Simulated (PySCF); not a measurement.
# 29Si chemical shifts

Method: GIAO PBE0/pcSseg-1 shieldings, GFN2-xTB geometry, in PySCF 2.14.0 with density-fitted response routines (equivalent nuclei averaged, gas phase, a single conformation, no relativistic terms).

Shieldings were converted by a linear fit to measured shifts: 29Si: δ = 279.94 − 0.822σ (rms 8.9 ppm, 72 shifts, 25.8 ppm with the 6 outliers that the fit left out vs TMS, solution or neat liquid). A few per cent of atoms miss by over 2 rms, more outside the fitted compound classes.

Task: Give the 29Si shifts of `F[SiH2]C/C=C(\F)[SiH3]`, `C=CCC(=C)S[SiH3]`, `N#CC[C@H]1C[SiH2]CC(=O)O1`, `C/C=C(\C#N)O[SiH2]C(C)=O`.

Result: 
| compound | environment | δ (ppm) |
| --- | --- | --- |
| [F:1][SiH2:2][CH2:3]/[CH:4]=[C:5](\[F:6])[SiH3:7] | Si2: silicon bonded to C, F, 2 H | 0.5 |
| [F:1][SiH2:2][CH2:3]/[CH:4]=[C:5](\[F:6])[SiH3:7] | Si7: silicon bonded to C, 3 H | -73.0 |
| C=CCC(=C)S[SiH3] | silicon bonded to S, 3 H | -32.5 |
| N#CC[C@H]1C[SiH2]CC(=O)O1 | silicon bonded to 2 C, 2 H, in a 6-membered ring | -45.5 |
| C/C=C(\C#N)O[SiH2]C(C)=O | silicon bonded to C, O, 2 H | -59.4 |

Task: Order these by 29Si shift, lowest first.
A. C=N[Si@@](N)(P)n1cccc1
B. COC/C=C/[Si@@H](C#N)C=O
C. CCC(=C=S)[SiH2]C
D. CC(=O)O[C@@H]1CO[SiH2]S1

Result: B (-63.1 ppm, silicon bonded to 3 C, H), C (-38.6 ppm, silicon bonded to 2 C, 2 H), A (-21.0 ppm, silicon bonded to 3 N, P), D (-2.7 ppm, silicon bonded to O, S, 2 H, in a 5-membered ring).

Timing: 8 timed runs behind this (PBE0/pcSseg-1 NMR shielding; inputs of 15 to 20 atoms) needed 33 s to 2.3 min of wall time each (median 64 s), on one thread of various Arm Neoverse and Intel Xeon processors. The hosts were shared, so the times are rough.
